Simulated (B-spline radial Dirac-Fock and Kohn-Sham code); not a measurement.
**Compton profile of Md⁷³⁺**

System: Md⁷³⁺ in the configuration [Ar] 3d10.

The computed values come from a B-spline atomic structure program: the impulse approximation on configuration-average Dirac-Fock orbitals. pz is in atomic units of momentum; subshell profiles are per electron, for a selection of subshells; open shells are spread over both j values by their weights.

```tsv
pz	J total	J 1s1/2	J 2p1/2	J 3d3/2	J 3d5/2
0	0.6309	0.00635	0.0109	0.0207	0.0215
1	0.6297	0.00635	0.0109	0.0207	0.0215
1.2	0.6291	0.00635	0.0109	0.0207	0.0215
1.4	0.6284	0.00635	0.0109	0.0207	0.0215
1.6	0.6277	0.00635	0.0109	0.0207	0.0215
1.8	0.6268	0.00635	0.0109	0.0207	0.0215
2	0.6258	0.00635	0.0109	0.0207	0.0215
2.5	0.6230	0.00634	0.0109	0.0207	0.0215
3	0.6195	0.00634	0.0109	0.0207	0.0215
4	0.6105	0.00633	0.0109	0.0207	0.0215
5	0.5988	0.00632	0.0109	0.0207	0.0215
7	0.5677	0.00629	0.0109	0.0206	0.0214
10	0.5040	0.00622	0.0108	0.0201	0.0208
15	0.3765	0.00606	0.0105	0.0173	0.0176
20	0.2621	0.00585	0.00988	0.0126	0.0124
30	0.1255	0.00531	0.00786	0.00472	0.00428
40	0.06536	0.00467	0.00554	0.00147	0.00123
60	0.02302	0.00337	0.00231	0.000156	0.000112
100	0.005940	0.00156	0.000410	4.78e-06	2.53e-06
```

J(0) = 0.6309. The 3d5/2 subshell gives the largest part, 20 %.

Mean momentum ⟨p⟩ by subshell (a.u.): 1s1/2 135, 2s1/2 48.0, 2p1/2 61.7, 2p3/2 46.4, 3s1/2 23.9, 3p1/2 28.3, 3p3/2 23.9, 3d3/2 28.5, 3d5/2 27.2.
